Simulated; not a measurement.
Reaction (ligand exchange at a Ge–O bond): `CC#[C][GeH2][OH]` + NH₃ → `CC#[C][GeH2][NH2]` + H₂O

Calculated with an electronic-structure code (gas phase, PBE0-D4/def2-TZVP geometries, no zero-point term in ΔE). CCSD(T)/CBS adds triple-zeta CCSD(T) − MP2 to the extrapolated MP2 energy (def2 sets, frozen cores). This one scheme is used for every species. Functionals use def2-TZVPP. For Ge outer-core shells are correlated without core-valence functions, which leaves a few kJ/mol of doubt a bond. Scalar relativity is left out up to krypton. Each species was taken in one conformer, which may not be the lowest.

`CC#[C][GeH2][OH]`:

Cartesian coordinates in Å:
```
C 1.936 -0.348 1.552
C 0.895 -0.048 0.591
C 0.030 0.201 -0.215
Ge -1.342 0.590 -1.462
O -2.577 -0.690 -1.398
H 2.689 0.443 1.565
H 1.522 -0.437 2.559
H 2.435 -1.288 1.304
H -0.818 0.556 -2.899
H -1.970 1.949 -1.103
H -2.801 -0.928 -0.495
```

NH₃:

```xyz
4

N     0.103    0.239   -0.110
H     0.544   -0.580   -0.511
H     0.247    0.192    0.892
H    -0.893    0.149   -0.271
```

`CC#[C][GeH2][NH2]`:

```xyz
12

C     0.834   -1.175   -2.369
C     0.420   -0.373   -1.236
C     0.076    0.299   -0.292
Ge   -0.473    1.325    1.216
N    -0.883    0.303    2.689
H     1.031   -2.206   -2.066
H     0.059   -1.190   -3.140
H     1.747   -0.774   -2.817
H     0.679    2.256    1.616
H    -1.739    2.105    0.838
H    -0.099   -0.236    3.030
H    -1.652   -0.335    2.529
```

H₂O:

Cartesian coordinates in Å:
```
O -0.297 0.251 0.025
H -0.331 -0.669 -0.245
H 0.628 0.419 0.220
```

| level | ΔE (eV) |
| --- | --- |
| r2SCAN-D4 | 0.28 |
| CCSD(T)/def2-TZVPP | 0.23 |

**Question.** What does CCSD(T)/CBS give? (Best estimate.)

**Answer.** Computed: +0.21 eV. The listed levels differ from it by 0.07, 0.02 eV.

Largest T1 diagnostic among the species: 0.012.

In def2-TZVPP, CCSD(T) changes the Hartree–Fock value by −0.08 eV (the triples alone add −0.00 eV) and MP2 changes it by −0.08 eV.

CCSD(T)/CBS has its own doubt, a few kJ/mol and more with outer-core shells, so smaller differences from it don't rank the levels.

Wall times of runs on species here (3 to 12 atoms): PBE0-D4/def2-TZVPP single point (4 runs), 0.2 to 2.7 s each on 2 to 4 threads; r2SCAN-D4/def2-TZVPP single point (4 runs), 0.45 to 4.2 s each on 2 to 4 threads; PBE0-D4/def2-TZVP vibrational analysis (2 runs), 0.8 to 7.5 s each on 2 threads; PBE0-D4/def2-TZVP relaxation (4 runs), 0.8 to 30 s each on 2 to 4 threads; CCSD(T)/def2-TZVPP single point (4 runs), 0.3 s to 3.5 min each on 2 to 4 threads. They ran on various AMD EPYC, Arm Neoverse and Intel Xeon processors (where recorded). Some hosts were shared, so the times are rough. The program was a development build.
